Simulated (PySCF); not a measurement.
Compound: C4H5ClOSi.
Numbering: `[O:1]=[C:2]=[C:3]([Cl:4])/[CH:5]=[CH:6]/[SiH3:7]` (hydrogens: H8 on C5; H9 on C6; H10, H11, H12 on Si7)

The same species was optimised twice, with GFN2-xTB and with PBE0-D3(BJ)/def2-SVP (PySCF), and the same property calculations (PySCF, gas phase) were run on both structures.

```csv
coordinate,GFN2-xTB,PBE0-D3(BJ)/def2-SVP,change
C2=C3 (Å),1.308,1.333,+0.025
C3–Cl4 (Å),1.757,1.738,-0.019
C6–Si7 (Å),1.876,1.860,-0.016
C5=C6 (Å),1.333,1.346,+0.013
O1=C2 (Å),1.161,1.158,-0.003
C3–C5 (Å),1.448,1.451,+0.003
C2–C3–C5 (°),125.1,123.0,-2.1
C5–C6–Si7 (°),124.3,122.8,-1.5
Cl4–C3–C5 (°),120.3,121.7,+1.4
C2–C3–Cl4 (°),114.6,115.4,+0.8
C3–C5–C6 (°),125.3,125.4,+0.1
O1–C2–C3 (°),179.8,179.8,0.0
C2–C3–C5–C6 (°),180,-179,+1
```

Rotational constants: A = 3172, B = 799.4, C = 643.2 MHz (GFN2-xTB) against A = 3097, B = 803.0, C = 642.4 MHz (PBE0-D3(BJ)/def2-SVP). Point groups within 0.08 Å: Cs and Cs. Atoms that the bonding makes alike are paired by their places after alignment.

On the GFN2-xTB structure: lowest singlet, TDDFT (eV) 2.69 [CAM-B3LYP/def2-SVPD]; lowest triplet, Tamm–Dancoff (eV) 2.33 [CAM-B3LYP/def2-SVPD]; isotropic polarisability (au) 98.0 [CAM-B3LYP/def2-SVPD]; HOMO (eV) -7.94 [CAM-B3LYP/def2-SVPD]; LUMO (eV) -1.17 [CAM-B3LYP/def2-SVPD]; dipole (D) 0.73 [CAM-B3LYP/def2-SVPD].

Q: What do these properties become on the PBE0-D3(BJ)/def2-SVP structure?

A: 
| property | level | on GFN2-xTB | on PBE0-D3(BJ)/def2-SVP | change |
| --- | --- | --- | --- | --- |
| lowest singlet, TDDFT (eV) | CAM-B3LYP/def2-SVPD | 2.69 | 2.71 | +0.02 |
| lowest triplet, Tamm–Dancoff (eV) | CAM-B3LYP/def2-SVPD | 2.33 | 2.35 | +0.02 |
| isotropic polarisability (au) | CAM-B3LYP/def2-SVPD | 98.0 | 100.0 | +2.0 |
| HOMO (eV) | CAM-B3LYP/def2-SVPD | -7.94 | -7.89 | +0.05 |
| LUMO (eV) | CAM-B3LYP/def2-SVPD | -1.17 | -1.13 | +0.04 |
| dipole (D) | CAM-B3LYP/def2-SVPD | 0.73 | 0.35 | -0.38 |
| energy, GFN2-xTB geometry as zero (kcal/mol) | CAM-B3LYP/def2-SVPD | 0.0 | -1.0 | -1.0 |

The heavy atoms differ by 0.031 Å rms after alignment. Among bonds between heavy atoms C2=C3 changes most (+0.025 Å). Changes are differences of the printed values. Neither structure is proved a minimum here.

Shape of the structure used: `[O:1]=[C:2]=[C:3]([Cl:4])/[CH:5]=[CH:6]/[SiH3:7]`: C2–C3–C5–C6 -179°.

Wall-clock times with 12 atoms in the input: PBE0-D3(BJ)/def2-SVP geometry optimisation, 37 s; TDDFT CAM-B3LYP/def2-SVPD (2 runs), 25 to 61 s each. They ran on one thread of AMD EPYC 7R43 or Intel Xeon 6975P-C. The times give a sense of scale, and aren't a controlled comparison. The hosts were shared with other jobs, which can slow a run.
